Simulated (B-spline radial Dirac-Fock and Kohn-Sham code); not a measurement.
# Diagram lines of Md²⁺

System: the Md²⁺ ion, configuration 1s2 2s2 2p6 3s2 3p6 3d10 4s2 4p6 4d10 4f14 5s2 5p6 5d10 5f13 6s2 6p6, inside a Watson sphere of charge -2 and radius 3 Å (a model of the Madelung potential; inside it an electron's potential energy is raised by 9.6 eV).

Input file task.json (cfg lists n, l and occupation; rrms is the nuclear radius in fm):

```json
{"items": [{
  "Z": 101,
  "q": 2,
  "cfg": [[1, 0, 2], [2, 0, 2], [2, 1, 6], [3, 0, 2], [3, 1, 6], [3, 2, 10], [4, 0, 2], [4, 1, 6], [4, 2, 10], [4, 3, 14], [5, 0, 2], [5, 1, 6], [5, 2, 10], [5, 3, 13], [6, 0, 2], [6, 1, 6]],
  "A": 258,
  "rrms": 5.8921,
  "watson": [-2, 3.0],
  "do": ["binding"]
}]}
```

Launch: `python xray_run.py task.json out`

These are calculated numbers from a B-spline atomic structure program; the model is Dirac-Fock ΔSCF + Breit + QED. A line energy is the difference of two single-hole energies; the list is a selection of electric-dipole transitions between resolved j subshells. Correlation and solid-state effects are left out.

```csv
line,energy (keV),wavelength (Å)
Kβ2' (K-N3),144.093,0.086044
Kβ2'' (K-N2),143.696,0.086282
Kβ1 (K-M3),139.959,0.088586
Kβ3 (K-M2),138.513,0.089511
Kα1 (K-L3),124.166,0.099853
Kα2 (K-L2),118.084,0.10500
Lγ4 (L1-O3),28.110,0.44107
Lγ6 (L2-O4),27.277,0.45453
Lγ3 (L1-N3),26.969,0.45973
Lγ2 (L1-N2),26.571,0.46661
Lγ1 (L2-N4),26.328,0.47092
Lγ5 (L2-N1),25.408,0.48797
Lβ3 (L1-M3),22.835,0.54296
Lβ1 (L2-M4),22.547,0.54990
Lβ4 (L1-M2),21.388,0.57968
Lβ5 (L3-O5),21.210,0.58455
Lβ7 (L3-O1),20.880,0.59379
Lβ2 (L3-N5),20.316,0.61028
Lβ15 (L3-N4),20.246,0.61240
Lη (L2-M1),19.992,0.62018
```
